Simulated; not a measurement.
Values are calculated unless marked as measured or tabulated.
Exchange energies: the exact (Fock) value of the Kohn-Sham orbitals and density-functional approximations, in hartree. Species: Mc [Rn] 5f14 6d10 7s2 7p3; Hg73+ [He] 2s2 2p3; O+ [He] 2s2 2p3; Pb3+ [Xe] 4f14 5d10 6s1. Code: a radial shooting solver on a logarithmic mesh with Libxc functionals. Model: non-relativistic Kohn-Sham, r2SCAN, spin-polarised, spherical densities, point nucleus; meta-GGA in the generalised Kohn-Sham scheme. Every spin shell is full or empty, so the densities are truly spherical. Functionals are evaluated on that one density, not self-consistently.

| functional | Mc | Hg73+ | O+ | Pb3+ |
|---|---|---|---|---|
| exact | -620.501 | -100.393 | -7.90295 | -358.502 |
| LDA | -600.23 | -90.906 | -7.0787 | -344.91 |
| B88 | -620.51 | -100.08 | -7.8897 | -358.64 |
| PBEsol | -610.61 | -96.168 | -7.5511 | -352.03 |
| RPBE | -618.75 | -100.23 | -7.9195 | -357.61 |
| B86b | -620.04 | -100.05 | -7.8953 | -358.40 |
| G96 | -623.20 | -100.30 | -7.8941 | -360.08 |
| TPSS | -617.14 | -100.40 | -7.9275 | -356.88 |
| revTPSS | -614.86 | -99.807 | -7.8939 | -355.20 |
| SCAN | -620.02 | -100.40 | -7.9080 | -358.64 |
| r2SCAN | -618.71 | -100.16 | -7.8974 | -357.82 |
| MS2 | -616.03 | -100.28 | -7.9282 | -356.04 |
| TASK | -610.48 | -97.870 | -7.7009 | -352.03 |

Cost: 4 timed runs behind this took 0.12 to 0.5 s of wall time each, on one thread (processor not recorded).
